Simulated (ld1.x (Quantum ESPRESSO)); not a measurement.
## Po (Z = 84): TM pseudisation with LDA (PZ), scalar-relativistic reference atom.

The input file (ld1.x (Quantum ESPRESSO) 7.5):

```
&input
   title='Po', zed=84., rel=1, dft='PZ', iswitch=3,
   config='[Xe] 4f14 5d10 6s1.5 6p4.5',
   nld=3, rlderiv=2.70, eminld=-5.0, emaxld=5.0, deld=0.02
 /
 &inputp
   pseudotype=2, tm=.true., lloc=0,
   nlcc=.false.,
   file_pseudopw='Po.UPF', file_wfcaegen='ae.wfc', file_wfcncgen='nc.wfc', file_beta='beta', file_chi='chi'
 /
3
6P  2  1   4.50   0.00  2.50  2.50  0.0
5D  3  2  10.00   0.00  1.65  1.65  0.0
6S  1  0   1.50   0.00  1.80  1.80  0.0
 &test
   configts(1)='5d10 6s1.5 6p4.5'
 /
```

Command:

```bash
ld1.x < Po.in > Po.out
```

Output (shortened: banner, matrices, multipoles, cross overlaps and the repeated all-electron block are left out):

```
Program LD1 v.7.5
     --------------------------- All-electron run ----------------------------

     Po
     scalar relativistic calculation

     atomic number is 84.00
     dft =PZ   lsd =0 sic =0 latt =0  beta=0.20 tr2=1.0E-14
     Exchange-correlation= PZ
                           (   1   1   0   0   0   0   0)
     mesh =1283 r(mesh) =  98.90732 a.u. xmin = -7.00 dx = 0.01250
     1 Ry =  13.60569312 eV, c = 137.03599908

     n l     nl                  e(Ry)          e(Ha)          e(eV)
     1 0     1S 1( 2.00)     -6851.4792     -3425.7396    -93219.1234
     2 0     2S 1( 2.00)     -1236.7097      -618.3549    -16826.2933
     2 1     2P 1( 6.00)     -1055.0421      -527.5211    -14354.5791
     3 0     3S 1( 2.00)      -300.1729      -150.0865     -4084.0609
     3 1     3P 1( 6.00)      -248.4776      -124.2388     -3380.7099
     4 0     4S 1( 2.00)       -69.8020       -34.9010      -949.7048
     4 1     4P 1( 6.00)       -52.8688       -26.4344      -719.3172
     3 2     3D 1(10.00)      -197.3583       -98.6791     -2685.1959
     5 0     5S 1( 2.00)       -12.7141        -6.3571      -172.9842
     5 1     5P 1( 6.00)        -7.8731        -3.9365      -107.1188
     4 2     4D 1(10.00)       -33.7828       -16.8914      -459.6381
     4 3     4F 1(14.00)       -12.8154        -6.4077      -174.3618
     5 2     5D 1(10.00)        -2.5080        -1.2540       -34.1233
     6 0     6S 1( 1.50)        -1.3009        -0.6505       -17.6999
     6 1     6P 1( 4.50)        -0.4509        -0.2255        -6.1352

     final scf error:  8.3E-15 reached in  27 iterations

     Etot =  -44361.600805 Ry,  -22180.800402 Ha, -603570.326991 eV

     Ekin =   50511.040044 Ry,   25255.520022 Ha,  687237.710158 eV
     Encl = -111061.209531 Ry,  -55530.604765 Ha,-1511064.734742 eV
     Eh   =   16970.791929 Ry,    8485.395965 Ha,  230899.387045 eV
     Exc  =    -782.223247 Ry,    -391.111624 Ha,  -10642.689453 eV

     normalization and overlap integrals

     s(1S/1S) =  1.000000  <r> =   0.0155  <r2> =    0.0003  r(max) =   0.0095
     s(2S/2S) =  1.000000  <r> =   0.0654  <r2> =    0.0051  r(max) =   0.0554
     s(2P/2P) =  1.000000  <r> =   0.0597  <r2> =    0.0044  r(max) =   0.0465
     s(3S/3S) =  1.000000  <r> =   0.1688  <r2> =    0.0326  r(max) =   0.1563
     s(3P/3P) =  1.000000  <r> =   0.1712  <r2> =    0.0340  r(max) =   0.1563
     s(4S/4S) =  1.000000  <r> =   0.3703  <r2> =    0.1547  r(max) =   0.3479
     s(4P/4P) =  1.000000  <r> =   0.3957  <r2> =    0.1778  r(max) =   0.3703
     s(3D/3D) =  1.000000  <r> =   0.1552  <r2> =    0.0282  r(max) =   0.1280
     s(5S/5S) =  1.000000  <r> =   0.8083  <r2> =    0.7316  r(max) =   0.7552
     s(5P/5P) =  1.000000  <r> =   0.9201  <r2> =    0.9536  r(max) =   0.8346
     s(4D/4D) =  1.000000  <r> =   0.4145  <r2> =    0.1982  r(max) =   0.3750
     s(4F/4F) =  1.000000  <r> =   0.4290  <r2> =    0.2191  r(max) =   0.3351
     s(5D/5D) =  1.000000  <r> =   1.1737  <r2> =    1.5879  r(max) =   0.9942
     s(6S/6S) =  1.000000  <r> =   2.0375  <r2> =    4.6875  r(max) =   1.7668
     s(6P/6P) =  1.000000  <r> =   2.7761  <r2> =    8.8774  r(max) =   2.2686

     ------------------------ End of All-electron run ------------------------

     --------------------- Generating NC pseudopotential ---------------------

      Generating local pot.: lloc=0, matching radius rcloc =   1.8000

      Wfc   6P  rcut= 2.507  Using Troullier-Martins method

      Wfc   5D  rcut= 1.639  Using Troullier-Martins method

     ------------------- End of pseudopotential generation -------------------

     Computing logarithmic derivative in   2.68573
     Computing logarithmic derivative in   2.68573
     Computing the partial wave expansion
       no projector for channel:   0
     R is outside the sphere for l=    1 j= 0.00
     R is outside the sphere for l=    2 j= 0.00

     ---------------------- Testing the pseudopotential ----------------------

     Po
     scalar relativistic calculation

     atomic number is 84.00   valence charge is 16.00
     dft =PZ   lsd =0 sic =0 latt =0  beta=0.20 tr2=1.0E-14
     mesh =1283 r(mesh) =  98.90732 xmin = -7.00 dx = 0.01250

     n l     nl             e AE (Ry)        e PS (Ry)    De AE-PS (Ry)
     3 2     5D   1(10.00)       -2.50802       -2.50803        0.00001
     1 0     6S   1( 1.50)       -1.30092       -1.30093        0.00001
     2 1     6P   1( 4.50)       -0.45093       -0.45093        0.00000

     eps = 4.4E-15  iter = 16

     Etot =  -44361.600805 Ry,  -22180.800402 Ha, -603570.326991 eV
     Etotps =  -164.399195 Ry,     -82.199597 Ha,   -2236.764997 eV

     Ekin =      88.379706 Ry,      44.189853 Ha,    1202.467159 eV
     Encl =    -268.368806 Ry,    -134.184403 Ha,   -3651.343623 eV
     Ehrt =     140.687416 Ry,      70.343708 Ha,    1914.149803 eV
     Ecxc =     -17.201933 Ry,      -8.600967 Ha,    -234.044225 eV
     Epseu=    -107.895577 Ry,     -53.947789 Ha,   -1467.994111 eV

     ---------------------- End of pseudopotential test ----------------------
```

Generation and configuration tests took about 3.5 s on one core of a shared server CPU.
